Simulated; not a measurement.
Consider the ligand exchange at a Zn–C bond: `[CH3][Zn][CH2]O` + `C#CO` → `C#C[O][Zn][CH3]` + CH₃OH.

Computed with an electronic-structure code on PBE0-D4/def2-TZVP structures; ΔE is electronic, products minus reactants. CBS: MP2 limit from def2 TZ/QZ plus the TZ coupled-cluster correction, frozen cores. This one scheme is used for every species. Functionals use def2-TZVPP. Scalar relativity is left out up to krypton. One conformer a species, not always the lowest.

`[CH3][Zn][CH2]O`:

```xyz
10

C    -2.094    0.666    0.273
Zn   -0.214    0.278   -0.040
C     1.693   -0.161   -0.308
O     2.097   -1.368    0.354
H    -2.585   -0.158    0.797
H    -2.624    0.829   -0.669
H    -2.210    1.566    0.883
H     2.293    0.633    0.148
H     1.987   -0.179   -1.366
H     1.657   -2.106   -0.072
```

`C#CO`:

```xyz
5

C    -0.559   -0.957    0.103
C     0.171   -0.017   -0.034
O     1.022    0.954   -0.194
H    -1.211   -1.786    0.225
H     0.578    1.805   -0.100
```

`C#C[O][Zn][CH3]`:

Cartesian coordinates in Å:
```
C -1.539 -2.067 -1.943
C -0.670 -1.251 -1.770
O 0.260 -0.387 -1.606
Zn 0.520 0.444 -0.013
C 0.879 1.376 1.622
H -2.298 -2.788 -2.119
H 0.427 0.845 2.461
H 1.956 1.443 1.789
H 0.466 2.385 1.580
```

CH₃OH:

Z-matrix (Å, degrees):
```
C
O 1 1.409
H 1 1.097 2 112.4
H 1 1.090 2 107.0 3 -118.5
H 1 1.097 2 112.4 3 123.0
H 2 0.959 1 108.5 3 -61.6
```

Question: Is it downhill or uphill in electronic energy at CCSD(T)/CBS, and by how much? (Estimate.)

Answer: the program gave: Downhill: ΔE = -131.0 kJ/mol.

Question: What do these levels give: PBE-D4, r2SCAN-D4, PBE0-D4, ωB97X-V, ωB97M-V, PBE0, MP2/def2-TZVPP, HF/def2-QZVPP, MP2/def2-QZVPP, SCS-MP2/def2-QZVPP, MP2/CBS(def2), CCSD/CBS(def2)? (An estimate is asked.)

Answer: Computed: PBE-D4 -116.5, r2SCAN-D4 -129.1, PBE0-D4 -124.7, ωB97X-V -129.5, ωB97M-V -124.0, PBE0 -124.6, MP2/def2-TZVPP -132.6, HF/def2-QZVPP -161.3, MP2/def2-QZVPP -133.4, SCS-MP2/def2-QZVPP -136.9, MP2/CBS(def2) -132.1, CCSD/CBS(def2) -133.6 kJ/mol.

Largest T1 diagnostic among the species: 0.016.

In def2-TZVPP, CCSD(T) changes the Hartree–Fock value by +26.5 kJ/mol (the triples alone add +2.6 kJ/mol) and MP2 changes it by +25.4 kJ/mol. From PBE to PBE0 (25 % exact exchange), in def2-TZVPP and without D4, ΔE moves by −8.1 kJ/mol.

Wall times of runs on species here (5 to 10 atoms): PBE-D4/def2-TZVPP single point (4 runs), 0.5 to 4 s each on 2 to 4 threads; r2SCAN-D4/def2-TZVPP single point (4 runs), 1 to 6.5 s each on 2 to 4 threads; CCSD(T)/def2-TZVPP single point (2 runs), 2.7 to 6.5 s each on 2 to 4 threads; wB97X-V/def2-TZVPP single point (4 runs), 1.1 to 9.5 s each on 2 to 4 threads; PBE0-D4/def2-TZVP relaxation (4 runs), 3.5 to 20 s each on 2 to 4 threads, plus one NVIDIA H100 GPU for one of the runs; CCSD(T)/def2-QZVPP single point (2 runs), 33 to 87 s each on 2 to 4 threads. They ran on various AMD EPYC and Arm Neoverse processors (where recorded). Some hosts and some GPUs were shared, and the program was a development build.
